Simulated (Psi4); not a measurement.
H$_{4}$Al$_{2}$Br$_{2}$O$_{4}$, singlet, at a GFN2-xTB geometry (such geometries of metal compounds can be far from the true shape); Psi4 with HF/STO-3G.

The Psi4 input:
```
memory 2 GB

molecule mol {
0 1
  Al    1.543944   -0.034273   -0.015928
  Al   -1.543871    0.034345    0.021741
  Br    0.040952    1.858054   -0.027716
  O     2.203254   -0.029968    1.480592
  H     2.626787   -0.028707    2.322552
  O     2.180662   -0.067297   -1.521778
  H     2.587677   -0.086986   -2.371616
  Br   -0.041059   -1.858160    0.019105
  O    -2.165653    0.067118    1.533890
  H    -2.568056    0.086733    2.385927
  O    -2.217956    0.030450   -1.468117
  H    -2.646044    0.029318   -2.307768
}

set basis sto-3g
set reference rhf
set damping_percentage 50

energy('scf')
print_variables()
```

Task: What does Psi4 print? Leave out banner, timings and long lists.

Result: 
```
   => Loading Basis Set <=

    Name: STO-3G
    Role: ORBITAL
    Keyword: BASIS

         ---------------------------------------------------------
                                   SCF
               by Justin Turney, Rob Parrish, Andy Simmonett
                          and Daniel G. A. Smith
                              RHF Reference
         ---------------------------------------------------------

  ==> Geometry <==

    Molecular point group: c1
    Full point group: C1

    Geometry (in Angstrom), charge = 0, multiplicity = 1:

       Center              X                  Y                   Z               Mass
    ------------   -----------------  -----------------  -----------------  -----------------
         AL           1.543948279045    -0.034268656305    -0.015570142053    26.981538530000
         AL          -1.543866720955     0.034349343695     0.022098857947    26.981538530000
         BR           0.040956279045     1.858058343695    -0.027358142053    78.918337600000
         O            2.203258279045    -0.029963656305     1.480949857947    15.994914619570
         H            2.626791279045    -0.028702656305     2.322909857947     1.007825032230
         O            2.180666279045    -0.067292656305    -1.521420142053    15.994914619570
         H            2.587681279045    -0.086981656305    -2.371258142053     1.007825032230
         BR          -0.041054720955    -1.858155656305     0.019462857947    78.918337600000
         O           -2.165648720955     0.067122343695     1.534247857947    15.994914619570
         H           -2.568051720955     0.086737343695     2.386284857947     1.007825032230
         O           -2.217951720955     0.030454343695    -1.467759142053    15.994914619570
         H           -2.646039720955     0.029322343695    -2.307410142053     1.007825032230

  Running in c1 symmetry.

  Rotational constants: A =      0.02675  B =      0.02369  C =      0.01671 [cm^-1]
  Rotational constants: A =    802.01139  B =    710.08161  C =    500.86853 [MHz]
  Nuclear repulsion = 1290.328020476215670

  Charge       = 0
  Multiplicity = 1
  Electrons    = 132
  Nalpha       = 66
  Nbeta        = 66

  ==> Algorithm <==

  SCF Algorithm Type is DF.
  DIIS enabled.
  MOM disabled.
  Fractional occupation disabled.
  Guess Type is SAD.
  Energy threshold   = 1.00e-06
  Density threshold  = 1.00e-06
  Integral threshold = 1.00e-12

  ==> Primary Basis <==

  Basis Set: STO-3G
    Blend: STO-3G
    Number of shells: 42
    Number of basis functions: 78
    Number of Cartesian functions: 80
    Spherical Harmonics?: true
    Max angular momentum: 2

   => Loading Basis Set <=

    Name: (STO-3G AUX)
    Role: JKFIT
    Keyword: DF_BASIS_SCF

  ==> Integral Setup <==

  SCF_SUBTYPE=INCORE selected. In-core MEM_DF algorithm will be used.
  Using in-core AOs.

  ==> MemDFJK: Density-Fitted J/K Matrices <==

    J tasked:                   Yes
    K tasked:                   Yes
    wK tasked:                   No
    Algorithm:                 Core
    Schwarz Cutoff:           1E-12
    Mask sparsity (%):      14.9573
    Fitting Condition:        1E-10

   => Auxiliary Basis Set <=

  Basis Set: (STO-3G AUX)
    Blend: DEF2-UNIVERSAL-JKFIT
    Number of shells: 320
    Number of basis functions: 1168
    Number of Cartesian functions: 1504
    Spherical Harmonics?: true
    Max angular momentum: 5

  Minimum eigenvalue in the overlap matrix is 3.1688620723E-01.
  Reciprocal condition number of the overlap matrix is 1.6649972711E-01.
    Using symmetric orthogonalization.

  ==> Pre-Iterations <==

  SCF Guess: Superposition of Atomic Densities via on-the-fly atomic UHF (no occupation information).

   -------------------------
    Irrep   Nso     Nmo
   -------------------------
     A         78      78
   -------------------------
    Total      78      78
   -------------------------

  ==> Iterations <==

[...]
   @DF-RHF iter  72: -5865.30661622888510   -5.79303e-04   4.13604e-05 DIIS/DAMP=50%
   @DF-RHF iter  73: -5865.30658507446060    3.11544e-05   3.99614e-05 DIIS/DAMP=50%
   @DF-RHF iter  74: -5865.30652399202609    6.10824e-05   3.90691e-05 DIIS/DAMP=50%
   @DF-RHF iter  75: -5865.30584758488112    6.76407e-04   3.93949e-05 DIIS/DAMP=50%
   @DF-RHF iter  76: -5865.30718593861548   -1.33835e-03   4.11316e-05 DIIS/DAMP=50%
   @DF-RHF iter  77: -5865.30507050661345    2.11543e-03   4.00989e-05 DIIS/DAMP=50%
   @DF-RHF iter  78: -5865.31069147730886   -5.62097e-03   4.19124e-05 DIIS/DAMP=50%
   @DF-RHF iter  79: -5865.30072441118227    9.96707e-03   3.15931e-05 DIIS/DAMP=50%
   @DF-RHF iter  80: -5865.31105188914989   -1.03275e-02   5.04096e-05 DIIS/DAMP=50%
   @DF-RHF iter  81: -5865.30891554664231    2.13634e-03   2.63316e-05 DIIS/DAMP=50%
   @DF-RHF iter  82: -5865.31014828376192   -1.23274e-03   1.26338e-05 DIIS/DAMP=50%
   @DF-RHF iter  83: -5865.30679298594896    3.35530e-03   3.52516e-06 DIIS/DAMP=50%
   @DF-RHF iter  84: -5865.30649485905451    2.98127e-04   2.68052e-06 DIIS/DAMP=50%
   @DF-RHF iter  85: -5865.30549299020458    1.00187e-03   3.70583e-06 DIIS/DAMP=50%
   @DF-RHF iter  86: -5865.30634658961935   -8.53599e-04   6.53605e-06 DIIS/DAMP=50%
   @DF-RHF iter  87: -5865.30690248199517   -5.55892e-04   6.57378e-06 DIIS/DAMP=50%
   @DF-RHF iter  88: -5865.30609901927346    8.03463e-04   5.77370e-06 DIIS/DAMP=50%
   @DF-RHF iter  89: -5865.30601879065944    8.02286e-05   6.60436e-06 DIIS/DAMP=50%
   @DF-RHF iter  90: -5865.30655504377773   -5.36253e-04   8.25687e-06 DIIS/DAMP=50%
   @DF-RHF iter  91: -5865.30503241966562    1.52262e-03   8.70070e-06 DIIS/DAMP=50%
   @DF-RHF iter  92: -5865.30619952288089   -1.16710e-03   1.37683e-05 DIIS/DAMP=50%
   @DF-RHF iter  93: -5865.30789937941609   -1.69986e-03   1.42356e-05 DIIS/DAMP=50%
   @DF-RHF iter  94: -5865.30812693028111   -2.27551e-04   7.69911e-06 DIIS/DAMP=50%
   @DF-RHF iter  95: -5865.30857421197106   -4.47282e-04   4.45194e-06 DIIS/DAMP=50%
   @DF-RHF iter  96: -5865.30847657628510    9.76357e-05   1.47392e-05 DIIS/DAMP=50%
   @DF-RHF iter  97: -5865.30381037812094    4.66620e-03   2.06946e-05 DIIS/DAMP=50%
   @DF-RHF iter  98: -5865.30587450774328   -2.06413e-03   8.33535e-06 DIIS/DAMP=50%
   @DF-RHF iter  99: -5865.30675521629018   -8.80709e-04   5.58791e-06 DIIS/DAMP=50%
   @DF-RHF iter 100: -5865.30512406290836    1.63115e-03   6.04883e-06 DIIS/DAMP=50%

PsiException: Could not converge SCF iterations in 100 iterations.

  Failed to converge.

Traceback (most recent call last):
  File "psi4", line 375, in <module>
  File "<string>", line 34, in <module>
  File "site-packages/psi4/driver/driver.py", line 533, in energy
  File "site-packages/psi4/driver/procrouting/proc.py", line 2760, in run_scf
  File "site-packages/psi4/driver/procrouting/proc.py", line 2047, in scf_helper
  File "site-packages/psi4/driver/procrouting/scf_proc/scf_iterator.py", line 93, in scf_compute_energy
  File "site-packages/psi4/driver/procrouting/scf_proc/scf_iterator.py", line 86, in scf_compute_energy
  File "site-packages/psi4/driver/procrouting/scf_proc/scf_iterator.py", line 609, in scf_iterate

psi4.driver.p4util.exceptions.SCFConvergenceError: Could not converge SCF iterations in 100 iterations.

Printing out the relevant lines from the Psithon --> Python processed input file:
    ""","mol")
    core.IO.set_default_namespace("mol")
    core.set_global_option("BASIS", "sto-3g")
    core.set_global_option("REFERENCE", "rhf")
    core.set_global_option("DAMPING_PERCENTAGE", 50)
--> energy('scf')
    print_variables()

!-------------------------------------------------------!
!                                                       !
!  Could not converge SCF iterations in 100 iterations. !
!                                                       !
!-------------------------------------------------------!
```

Convergence was not reached.
